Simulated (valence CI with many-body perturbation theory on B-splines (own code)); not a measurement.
# Fl83+ in brief

Computed by valence CI with perturbative core correlation (CI+MBPT): three valence electrons over a frozen Dirac-Fock core [Ar] 3d10, radial functions for each j: 11 s, 11 p, 10 d, 8 f, 5 g, 2 h, with the one-electron correlation potential Σ1, the two-electron term Σ2, the three-electron term Σ3, Breit, model QED; selected CI, second order for the rest, scaled by the run's own slope (own B-spline code, finite nucleus).

The last digits are not significant, and no measured levels were compared; by estimate large intervals hold to a few tenths of a per cent, small ones and those within an open d or f shell to about a per cent. The list stops below the first excitations out of the core. The start configuration was taken from a lighter ion of the sequence.

Levels are named by their leading jj configuration (3d3/2^4 stands for four electrons in 3d with j = 3/2), which in mixed levels can hold well under half, so a name can repeat and another be missing.

Rates and lifetimes use the calculated energies. Strong lines usually hold to 10 to 20 %, long lifetimes can be off by a factor of two.

What is the ground level?

(4s^2 4p1/2) J=1/2, composition 100 % 4s2.4p 2P°, g = 0.642.

Among levels below 26973 × 10³ cm⁻¹, which E1 lines absorb most strongly from the ground level?

to (4s^2 4d3/2) J=3/2 at 0.8915 nm, f = 1.30; to (4s 4p1/2 4p3/2) J=3/2 at 0.9548 nm, f = 0.708; to (4s 4p1/2 4p3/2) J=1/2 at 0.9525 nm, f = 0.596.

Name the longest-lived excited levels whose lifetime is computed, and their main decay.

(4s 4p3/2 4d5/2) J=9/2 at 22759 × 10³ cm⁻¹ lives 107 ps, mostly by M1 to (4s 4p1/2 4d5/2) J=7/2.

How well does LS coupling describe the low levels?

Among the lowest 20 levels the leading LS term, summed over configurations, holds 64 % on average. For single configurations the figures are 63 % in LS and 99 % in jj coupling. Terms mix most in the J = 3/2 level at 12972 × 10³ cm⁻¹, where the leading one holds 34 %.

Where does the other parity begin?

At (4s 4p1/2^2) J=1/2, 1739.5 × 10³ cm⁻¹.

What is the ionisation energy?

8203 eV.

Cost: a run of the calculation behind this needed 86 s on one thread of Arm Neoverse V1. The host was shared, so the time is rough.
